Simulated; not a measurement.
## Nudged elastic band run: AlClF$_{3}$H

Input:

```yaml
crystal:
  periodic: [false, false, false]
  atoms:
    - { symbol: Al, position_ang: [0.010158, -0.108205, 0.058638] }
    - { symbol: F, position_ang: [0.014251, 0.194913, 1.749871] }
    - { symbol: F, position_ang: [1.445562, 0.144046, -0.745145] }
    - { symbol: F, position_ang: [-1.448459, 0.066489, -0.723671] }
    - { symbol: Cl, position_ang: [0.07805, -2.425718, 0.88486] }
    - { symbol: H, position_ang: [0.059239, -1.472325, 1.845648] }
basis:
  gaussian: { orbitals: def2-SVP }
hamiltonian:
  xc: pbe
neb:
  order_check: false
  images: 5
  f_tol: 0.03
  max_iterations: 60
  final_atoms:
    - { symbol: Al, position_ang: [0.01749309, -0.43432585, -0.08710552] }
    - { symbol: F, position_ang: [0.01981706, -0.00961532, 1.83132609] }
    - { symbol: F, position_ang: [1.4458844, 0.19194111, -0.6717206] }
    - { symbol: F, position_ang: [-1.45030183, 0.11496661, -0.65084915] }
    - { symbol: Cl, position_ang: [0.07750624, -2.48028813, 0.63477829] }
    - { symbol: H, position_ang: [0.04840205, -0.98347843, 2.01377189] }
  initial_path:
    images:
      - { positions_ang: [[0.010158, -0.108205, 0.058638], [0.014251, 0.194913, 1.749871], [1.445562, 0.144046, -0.745145], [-1.448459, 0.066489, -0.723671], [0.07805, -2.425718, 0.88486], [0.059239, -1.472325, 1.845648]] }
      - { positions_ang: [[0.00559934, -0.06949237, 0.04230887], [0.01049586, 0.121828, 1.84970897], [1.44946583, 0.10468962, -0.77670719], [-1.45553839, 0.04986817, -0.7593297], [0.08948889, -2.4180249, 0.84625411], [0.05928947, -1.38966851, 1.86796594]] }
      - { positions_ang: [[0.00104069, -0.03077973, 0.02597974], [0.00674072, 0.04874299, 1.94954694], [1.45336966, 0.06533323, -0.80826939], [-1.46261778, 0.03324733, -0.79498839], [0.10092778, -2.41033179, 0.80764822], [0.05933994, -1.30701203, 1.89028388]] }
      - { positions_ang: [[-0.00351797, 0.0079329, 0.00965061], [0.00298558, -0.02434201, 2.04938491], [1.45727348, 0.02597685, -0.83983158], [-1.46969717, 0.0166265, -0.83064709], [0.11236667, -2.40263869, 0.76904234], [0.05939041, -1.22435554, 1.91260182]] }
      - { positions_ang: [[0.00348572, -0.13948668, -0.02260144], [0.00859607, -0.01943311, 1.97669864], [1.45347712, 0.08129827, -0.78379459], [-1.46323206, 0.04940653, -0.77071444], [0.10074652, -2.42852184, 0.72428765], [0.05572762, -1.14406317, 1.94632518]] }
      - { positions_ang: [[0.01048941, -0.28690627, -0.05485348], [0.01420656, -0.01452421, 1.90401237], [1.44968076, 0.13661969, -0.72775759], [-1.45676695, 0.08218657, -0.7107818], [0.08912638, -2.45440498, 0.67953297], [0.05206484, -1.0637708, 1.98004853]] }
      - { positions_ang: [[0.01749309, -0.43432585, -0.08710552], [0.01981706, -0.00961532, 1.83132609], [1.4458844, 0.19194111, -0.6717206], [-1.45030183, 0.11496661, -0.65084915], [0.07750624, -2.48028813, 0.63477829], [0.04840205, -0.98347843, 2.01377189]] }
```

Command:

```bash
$ dft run input.yaml --threads 2 --pin off --max-ram 3072MiB --backend cpu --events-out ev --progress --plain --runs-dir out
```

Output, in part (warnings, iteration lines, the closing report on the highest movable image, with atoms numbered from 0):

```
NEB end point (image 0): max|allowed force component| = 2.077e-2 eV/Å (the criterion of neb.relax_end_points is 1.000e-2)
NEB end point (image 6): max|allowed force component| = 1.624e-2 eV/Å (the criterion of neb.relax_end_points is 1.000e-2)
NEB iter   1: max|band force component| = 2.781e0 eV/Å  barrier→ = 0.8858 eV  barrier← = 1.0045 eV  Δτ_max = 0.1964 Å  (181 SCF iters)
NEB iter   2: max|band force component| = 1.215e0 eV/Å  barrier→ = 0.1920 eV  barrier← = 0.3108 eV  Δτ_max = 0.2000 Å  (154 SCF iters)
NEB iter   3: max|band force component| = 8.247e-1 eV/Å  barrier→ = 0.1097 eV  barrier← = 0.2285 eV  Δτ_max = 0.0711 Å  (139 SCF iters)
NEB iter   4: max|band force component| = 4.174e-1 eV/Å  barrier→ = 0.0681 eV  barrier← = 0.1868 eV  CI = image 3  Δτ_max = 0.1182 Å  (132 SCF iters)
NEB iter   5: max|band force component| = 2.175e-1 eV/Å  barrier→ = 0.0150 eV  barrier← = 0.1338 eV  CI = image 2  Δτ_max = 0.0436 Å  (134 SCF iters)
NEB iter   6: max|band force component| = 1.227e-1 eV/Å  barrier→ = 0.0105 eV  barrier← = 0.1293 eV  CI = image 2  Δτ_max = 0.0121 Å  (130 SCF iters)
NEB iter   7: max|band force component| = 1.026e-1 eV/Å  barrier→ = 0.0092 eV  barrier← = 0.1280 eV  CI = image 2  Δτ_max = 0.0177 Å  (130 SCF iters)
NEB iter   8: max|band force component| = 3.359e-2 eV/Å  barrier→ = 0.0088 eV  barrier← = 0.1275 eV  CI = image 2  Δτ_max = 0.0066 Å  (133 SCF iters)
NEB iter   9: max|band force component| = 3.758e-2 eV/Å  barrier→ = 0.0088 eV  barrier← = 0.1275 eV  CI = image 2  Δτ_max = 0.0024 Å  (128 SCF iters)
NEB iter  10: max|band force component| = 2.836e-2 eV/Å  barrier→ = 0.0088 eV  barrier← = 0.1275 eV  CI = image 2  Δτ_max = 0.0000 Å  (237 SCF iters)
Total energy: -27263.71737084 eV, -1001.9231333669 hartree
Atom 0 at     0.011894    -0.216563     0.027371 Å, force     0.002467    -0.001190    -0.001022 eV/Å
Atom 1 at     0.018414     0.065962     1.780474 Å, force    -0.001156     0.002164     0.001402 eV/Å
Atom 2 at     1.449101     0.161581    -0.720050 Å, force    -0.000466     0.000073    -0.000662 eV/Å
Atom 3 at    -1.454614     0.082232    -0.698698 Å, force    -0.000437     0.000333     0.000892 eV/Å
Atom 4 at     0.078341    -2.410202     0.875394 Å, force     0.000313    -0.005319    -0.004374 eV/Å
Atom 5 at     0.055666    -1.283810     1.805709 Å, force    -0.000720     0.003939     0.003764 eV/Å
Dipole moment:     0.010284    -0.297984     0.326979 e Å
```

The forces met the threshold. A vibrational analysis at the climbing image gives one clearly imaginary mode, 234i cm⁻¹: a first-order saddle point. The orbitals stay closed-shell, which can raise the energy where a bond breaks towards radicals; this wasn't checked here.

Final band (atoms are numbered from 1 in the order of the input):

```tsv
image	path coordinate (Å)	energy (eV)	Cl5–H6 (Å)	F2–H6 (Å)
0	0.00	0.000	1.35	1.67
1	0.13	0.003	1.39	1.51
2	0.27	0.009	1.46	1.35
3	0.40	-0.010	1.57	1.20
4	0.54	-0.062	1.71	1.09
5	0.68	-0.105	1.87	1.02
6	0.82	-0.119	2.04	0.99
```

Time of the run: 70 s on 2 threads of Arm Neoverse V1 (shared host), peak memory 0.15 GiB.
